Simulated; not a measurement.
Reactions of C3H9MgN (`[CH3][Mg][N](C)C`).

Program: an electronic-structure code. Geometries: PBE0-D4/def2-TZVP. ΔE: electronic, gas phase. CCSD(T)/CBS is the MP2 limit (def2-TZVPP, def2-QZVPP) plus CCSD(T) − MP2 in def2-TZVPP, frozen cores. This one scheme is used for every species. DFT in def2-TZVPP. Open shells (•) are unrestricted, without spin–orbit coupling. For Br, Mg, Se outer-core shells are correlated without core-valence functions, which leaves a few kJ/mol of doubt a bond. Scalar relativity is left out up to krypton. Each species was taken in one conformer, which may not be the lowest.

| reaction | HF/CBS(def2) (kcal/mol) | PBE0-D4 (kcal/mol) | r2SCAN-D4 (kcal/mol) |
| --- | --- | --- | --- |
| `[CH3][Mg][N](C)C` + HBr → `[CH3][Mg][Br]` + `CNC` | -49.2 | -42.2 | -42.0 |
| `[CH3][Mg][N](C)C` → `[CH3]`• + `C[N](C)[Mg]`• | 36.1 | 62.0 | 59.3 |
| `[CH3][Mg][N](C)C` + H–F → `[CH3][Mg][F]` + `CNC` | -38.9 | -33.5 | -34.6 |
| `[CH3][Mg][N](C)C` + `OB(O)O[SiH3]` → `COB(O)O[SiH3]` + `C[N](C)[MgH]` | 18.8 | 22.0 | 22.4 |
| `[CH3][Mg][N](C)C` + NH₃ → `C[N](C)[Mg][NH2]` + CH₄ | -19.6 | -16.6 | -18.2 |
| `[CH3][Mg][N](C)C` → `[CH3][Mg]`• + `C[N]C`• | 39.1 | 64.6 | 63.3 |
| `[CH3][Mg][N](C)C` + H₂O → `C[N](C)[Mg][OH]` + CH₄ | -36.0 | -30.8 | -33.4 |
| `[CH3][Mg][N](C)C` + H–F → `C[N](C)[Mg][F]` + CH₄ | -52.2 | -45.8 | -48.5 |
| `[CH3][Mg][N](C)C` + `[SiH3][SiH2][SeH]` → `C[SiH2][SiH2][SeH]` + `C[N](C)[MgH]` | -3.9 | -4.0 | -3.4 |

(1) Give the CCSD(T)/CBS values in the same order. (Estimate.)

Largest T1 diagnostic: 0.014, for `C[N]C`•.

## Answers

(1) The program gave: -40.4, 69.8, -32.4, 24.5, -17.1, 76.5, -31.7, -45.9, -1.6 kcal/mol.

Wall times of runs on species here (2 to 14 atoms): PBE0-D4/def2-TZVPP single point (21 runs), 0.15 to 13 s each on 2 to 4 threads, plus one NVIDIA H100 GPU for one of the runs; PBE0-D4/def2-TZVP vibrational analysis (19 runs), 0.8 s to 11 min each on 2 to 4 threads. They ran on various AMD EPYC, Arm Neoverse and Intel Xeon processors (where recorded). Some hosts and some GPUs were shared with other jobs. The program was a development build.
